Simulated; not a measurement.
The numbers below are computed, except where a source is named.
All-electron atom: Ne2+ in [He] 2s2 2p4 (the NIST ground configuration).

Code: a radial shooting solver on a logarithmic mesh with Libxc functionals. Model: non-relativistic Kohn-Sham, PBE, spin-polarised, spherical densities, point nucleus; open shells are filled with parallel spins first.

Energy parts (eV):
total: -3443.265
kinetic: 3437.015
electron-nucleus: -7968.624
Hartree: 1393.380
exchange-correlation: -305.036

Orbitals (lengths in bohr, moments of r in powers of bohr; <r^-3> diverges for s and p1/2):
orbital,occ.,eigenvalue (eV),<1/r>,<r^-3>,<r>,<r^4>
1s up,1,-880.8232,9.599,-,0.1583,0.002975
1s down,1,-878.8078,9.614,-,0.1580,0.002943
2s up,1,-79.8815,1.768,-,0.8249,1.227
2s down,1,-75.2319,1.735,-,0.8390,1.336
2p up,3,-56.8308,1.652,14.78,0.8019,1.466
2p down,1,-51.9999,1.614,14.13,0.8272,1.711

The highest occupied level is 2p down at -52.000 eV. The spin density at the nucleus is -0.0718 e/bohr^3 (1s -0.8540, 2s 0.7822), a Fermi contact field of -3.76 T. The density falls to 0.001 e/bohr^3 at r = 2.37 bohr. Summed over all electrons, <r^2> = 5.029 bohr^2, which gives a Langevin (diamagnetic) susceptibility term of -3.98 x 10^-6 cm^3/mol. Spin moment in Bohr magnetons: 2. The electron density at the nucleus is 627.2 e/bohr^3. Virial ratio -V/T = 2.00182. For comparison, the ionisation energy in NIST's Atomic Spectra Database is 63.423 eV (measured). In exact Kohn-Sham theory the highest level is minus the ionisation energy, but local and semilocal functionals leave it too shallow, through self-interaction and a potential that decays too fast; potentials with the right tail come closer.

The run behind this needed 0.05 s of wall time on one thread (processor not recorded).
